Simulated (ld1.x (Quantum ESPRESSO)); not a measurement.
Transferability test, TM semilocal potential for Am

- Element: Am
- Generator: ld1.x (Quantum ESPRESSO) 7.5
- Type: norm-conserving Troullier–Martins (semilocal form)
- Functional: Wu–Cohen
- Relativity: scalar-relativistic
- Frozen core: [Rn]
- Valence charge: 9
- Reference configuration: 5f6.5 6d0.5 7s2 7p0
- Partial waves: 7s (bound): rc 2.75 bohr; 7p (bound, empty): rc 3.30 bohr; 6d (bound): rc 3.05 bohr; 5f (bound): rc 1.15 bohr
- Local potential: the f channel
- Core correction: Bessel-smoothed model core inside 0.90 bohr

Energies are relative to the spin-unpolarised reference configuration 5f6.5 6d0.5 7s2 7p0; without spin polarisation the order of configurations can differ from experiment.

| valence configuration | charge | ΔE all-electron (eV) | error AE − PS (meV) |
| --- | --- | --- | --- |
| 5f7 6d0 7s2 7p0 | 0 | -0.991 | -88 |
| 5f7 6d0 7s1 7p0 | +1 | 5.407 | -121 |
| 5f7 6d0 7s0 7p0 | +2 | 17.156 | -201 |
| 5f7 6d1 7s0 7p0 | +1 | 7.721 | -196 |
| 5f6 6d1 7s2 7p0 | 0 | 1.622 | -55 |
| 5f7 6d0 7s0 7p2 | 0 | 5.425 | -138 |
| 5f6 6d0 7s0 7p0 | +3 | 39.865 | -524 |

These tests converged, but a pseudo level misses the all-electron one widely, so the file describes the atom poorly there or has found another state: 5f6 6d0 7s0 7p0: empty 7p by 3.0 eV.

The calculation behind this took 2.5 s of wall time on one thread (processor not recorded).
